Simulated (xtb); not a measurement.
Input for xtb:
```
$ xtb mol.xyz --gfn 2 --chrg 1 --uhf 1 --json

# file mol.xyz
13

N      3.09447207     0.54569994     0.08552880
C      1.97027113     0.34405098     0.09827211
C      0.58290560     0.10911407    -0.06534538
C     -0.29752988     1.20037873     0.01070762
C     -1.64940850     0.93943794     0.12467921
C     -2.09840019    -0.37517664     0.00812351
C     -1.22169602    -1.45682642    -0.06125818
C      0.13389680    -1.21669448    -0.17684443
H      0.07376209     2.21515404     0.03562928
H     -2.34191656     1.75993276     0.25167831
H     -3.15939126    -0.55266667    -0.14507906
H     -1.58608738    -2.47460941    -0.07689969
H      0.83209500    -2.03341530    -0.29403714
```

Task: What does this run give for the partial charges in atom order, total energy?

Result: 
```yaml
partial_charges_in_atom_order: N1 0.00, C2 0.15, C3 0.09, C4 0.02, C5 0.01, C6 0.04, C7 0.01, C8 0.02, H9 0.13, H10 0.13, H11 0.15, H12 0.13, H13 0.13
total_energy: -19.8739 Eh
```
